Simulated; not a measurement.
Species: the rutherfordium ion Rf3+. Configuration: [Rn] 5f14 7s1 (the NIST ground configuration). Calculated with a radial shooting solver on a logarithmic mesh with Libxc functionals: scalar-relativistic Kohn-Sham, BP86, spin-polarised, spherical densities, point nucleus; open shells are filled with parallel spins first (spin-orbit coupling, left out, can overturn this in heavy ions).

X-ray form factor f0, the Fourier transform of the density (f0(0) = 101):

sin(theta)/lambda (1/angstrom)  f0 (electrons)
0.05                                   100.077
0.1                                     97.499
0.15                                    93.731
0.2                                     89.277
0.25                                    84.540
0.3                                     79.794
0.4                                     70.921
0.5                                     63.346
0.6                                     57.105
0.8                                     47.674
1                                       40.898
1.25                                    34.594
1.5                                     29.597
2                                       21.765

The calculation behind this took 0.54 s of wall time on one thread (processor not recorded).
